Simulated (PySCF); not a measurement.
Rh(SiCl3)(CO)4, C4Cl3O4RhSi (singlet state).
Cartesian coordinates in Å at the PBE0-D3(BJ)/def2-SVP level; atoms count from 1:
```
atom  x, y, z in Å
Rh1    0.0190   -0.0011   -0.6247
Si2   -0.0163   -0.0180    1.7507
Cl3    0.9167   -1.6755    2.5553
Cl4    0.9197    1.6269    2.5767
Cl5   -1.9437   -0.0202    2.4948
C6     0.0350    0.0119   -2.5885
O7     0.0407    0.0190   -3.7227
C8     1.9573    0.0020   -0.4393
O9     3.0911    0.0082   -0.3550
C10   -0.9574    1.6726   -0.4399
O11   -1.5310    2.6493   -0.3410
C12   -0.9615   -1.6757   -0.4642
O13   -1.5390   -2.6515   -0.3799
```

Computed at PBE0/pcSseg-1 (def2-TZVP on Rh) (PySCF, non-relativistic but for the core potentials past Kr), with Q(35Cl) = −0.0817 b, Q(17O) = −0.0256 b: Cl3, 35Cl (I = 3/2): χzz = -44.94 MHz, η = 0.046; O7, 17O (I = 5/2): χzz = 2.226 MHz, η = 0.009; O9, 17O (I = 5/2): χzz = 2.108 MHz, η = 0.739.

Problem. Where would the pure quadrupole (NQR) lines of 35Cl at Cl3 fall for the rigid, isolated species?

Solution. From ν = (|χ|/2)√(1 + η²/3): ν = 22.48 MHz (chlorine bonded to Si). For 37Cl the ratio of quadrupole moments, 0.7881, gives 17.72 MHz.

Problem. Where would the pure quadrupole (NQR) lines of 17O at O7 fall for the rigid, isolated species?

Solution. From the eigenvalues of H = χ/[4I(2I − 1)] × [3Iz² − I(I + 1) + η(Ix² − Iy²)], steps between neighbouring levels, labelled as for η = 0: ±1/2↔±3/2 0.334 MHz, ±3/2↔±5/2 0.668 MHz (oxygen bonded to C).

Problem. Find the zero-field quadrupole resonance frequencies of 17O at O9.

Solution. From the eigenvalues of H = χ/[4I(2I − 1)] × [3Iz² − I(I + 1) + η(Ix² − Iy²)], steps between neighbouring levels, labelled as for η = 0: ±1/2↔±3/2 0.466 MHz, ±3/2↔±5/2 0.582 MHz (oxygen bonded to C).

Problem. Apply the simplest Townes–Dailey estimate (no s hybridisation, no π bonding), ionic character = 1 − χzz/χ0, where χ0 is the coupling for one missing p electron along the bond: −109.74 MHz for 35Cl.

Solution. Cl3 on Si2: 1 − (-44.94)/(-109.74) = 0.59. In this model a purely covalent bond gives χ0 and a free halide ion gives zero; s hybridisation or π bonding, where present, is counted here as ionic character.

In a crystal, neighbours and librations shift these lines. Atoms past krypton carry effective core potentials; spin–orbit coupling is left out. These gradients aren't converged with respect to the basis.

Run time: the PBE0/pcSseg-1 Rh:def2-TZVP NMR shielding run behind this (13 atoms in its input) needed 99 s of wall time on one thread of Arm Neoverse V2, with a peak memory of 1.5 GiB. The host was shared with other jobs.
